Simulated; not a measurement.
Isomers of C2H8Sn, B3LYP-D3(BJ)/def2-TZVP minima; one conformer of each, the lowest of an xTB search, which can miss the lowest at this level.

A: C[CH2][SnH3]

B: [CH3][SnH2][CH3]

Programs: an electronic-structure code. Values without a source in brackets are computed. In def2 rows elements past Kr take small-core potentials, without spin–orbit coupling.

Order them by electronic energy (lowest first) at the level wB97M-V/def2-TZVPP.

B (0.0 kJ/mol), A (36.1 kJ/mol)
